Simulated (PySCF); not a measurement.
# How the electrostatic solvation energy scales with the dielectric constant

System: CdI, charge +1, singlet, geometry from GFN2-xTB (such geometries of metal compounds can be far from the true shape) (core potentials on Cd, I). Level: M062X/def2-SVP (PySCF). Sums are taken with unrounded values, so a last digit can differ.

IEF-PCM at a fixed geometry gives E(solvent) - E(gas) = -101.36 kcal/mol in dimethylsulfoxide (ε = 46.826). Other solvents: acetonitrile (ε = 35.688), n-hexane (ε = 1.8819).

Q: Estimate the other solvents by scaling with f(ε) = 1 - 1/ε (Born, for a charge).

A: f = 0.9786 for dimethylsulfoxide; each estimate is -101.36 × f(ε)/0.9786.
| solvent | f(ε) | estimate (kcal/mol) | IEF-PCM run (kcal/mol) |
|---|---|---|---|
| acetonitrile | 0.9720 | -100.67 | -100.46 |
| n-hexane | 0.4686 | -48.53 | -43.03 |
A sphere with this energy has the Born radius q²f/(2|ΔE|) = 1.60 Å. Cavity and dispersion terms are in neither column.
